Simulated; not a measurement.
`CC[SiH](O)P` + `[NH2][Al]([F])[F]` → `CC[SiH](O)F` + `[NH2][Al]([F])[PH2]`  (redistribution)

Gas-phase electronic energies from the program, PBE0-D4/def2-TZVP geometries. CBS: MP2 limit from def2 TZ/QZ plus the TZ coupled-cluster correction, frozen cores. Functionals use def2-TZVPP. Each species was taken in one conformer, which may not be the lowest.

Task: Is it downhill or uphill in electronic energy at CCSD(T)/CBS, and by how much? (An estimate is asked.)

Result: Computed: Downhill: ΔE = -1.4 kcal/mol.

Task: What do these levels give: r2SCAN-D4, ωB97M-V, r2SCAN, PBE0, HF/def2-TZVPP, SCS-MP2/def2-TZVPP, CCSD/def2-TZVPP, CCSD(T)/def2-TZVPP, HF/def2-QZVPP, HF/CBS(def2), MP2/CBS(def2), CCSD/CBS(def2)? (Best estimate.)

Result: the program gave: r2SCAN-D4 -2.0, ωB97M-V -2.4, r2SCAN -2.2, PBE0 -2.6, HF/def2-TZVPP -4.4, SCS-MP2/def2-TZVPP -1.4, CCSD/def2-TZVPP -2.0, CCSD(T)/def2-TZVPP -1.7, HF/def2-QZVPP -4.2, HF/CBS(def2) -4.1, MP2/CBS(def2) -0.6, CCSD/CBS(def2) -1.7 kcal/mol.

Largest T1 diagnostic among the species: 0.013.

In def2-TZVPP, CCSD(T) changes the Hartree–Fock value by +2.6 kcal/mol (the triples alone add +0.3 kcal/mol) and MP2 changes it by +3.4 kcal/mol. The D4 term adds +1.6 kcal/mol with B3LYP and +0.9 kcal/mol with PBE0; it sums over pairs of atoms, weighted by their polarisabilities, and B3LYP, whose exchange is more repulsive, gets the larger term.

B3LYP here is the variant with VWN-RPA as its local correlation; programs differ in this.

Wall times of runs on species here (6 to 14 atoms): PBE0-D4/def2-TZVPP single point (4 runs), 1.1 to 3.8 s each; B97M-V/def2-TZVPP single point (3 runs), 3 to 9 s each; PBE0-D4/def2-TZVP relaxation (4 runs), 7.5 to 50 s each; CCSD(T)/def2-TZVPP single point (4 runs), 19 s to 13 min each. They ran on 2 to 4 threads of various Arm Neoverse and Intel Xeon processors. The hosts were shared, so the times are rough. The program was a development build.
